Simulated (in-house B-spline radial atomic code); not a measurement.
Orbital energies and mean radii along the 68-electron series, configuration [Xe] 4f14. The effective charge is n√(-2ε), a non-relativistic measure. Computed with a radial B-spline atomic code at the basis-set limit: non-relativistic Hartree-Fock, average of the configuration, point nuclei.

For ions that NIST doesn't list, the configuration is carried over from the isoelectronic series.

This level leaves out relativity, spin-orbit splitting included, which matters for heavy ions.

```json
{"ion": "Fl46+", "Z": "114", "energy of 4p (Eh)": "-136.63", "mean radius of 4p (bohr)": "0.26867", "energy of 5s (Eh)": "-74.657", "mean radius of 5s (bohr)": "0.4906", "effective charge of 4p": "66.123"}
{"ion": "Mc47+", "Z": "115", "energy of 4p (Eh)": "-140.9", "mean radius of 4p (bohr)": "0.26557", "energy of 5s (Eh)": "-77.23", "mean radius of 5s (bohr)": "0.48401", "effective charge of 4p": "67.147"}
{"ion": "Lv48+", "Z": "116", "energy of 4p (Eh)": "-145.23", "mean radius of 4p (bohr)": "0.26254", "energy of 5s (Eh)": "-79.842", "mean radius of 5s (bohr)": "0.47761", "effective charge of 4p": "68.17"}
{"ion": "Ts49+", "Z": "117", "energy of 4p (Eh)": "-149.62", "mean radius of 4p (bohr)": "0.25958", "energy of 5s (Eh)": "-82.496", "mean radius of 5s (bohr)": "0.47138", "effective charge of 4p": "69.194"}
{"ion": "Og50+", "Z": "118", "energy of 4p (Eh)": "-154.07", "mean radius of 4p (bohr)": "0.25669", "energy of 5s (Eh)": "-85.19", "mean radius of 5s (bohr)": "0.46532", "effective charge of 4p": "70.216"}
```

Task: How does the screening of 4p change?

Result: Z less the effective charge goes from 47.88 at Z = 114 to 47.78 at Z = 118.

Cost: 5 timed runs behind this took 0.1 s of wall time each, on one thread (processor not recorded).
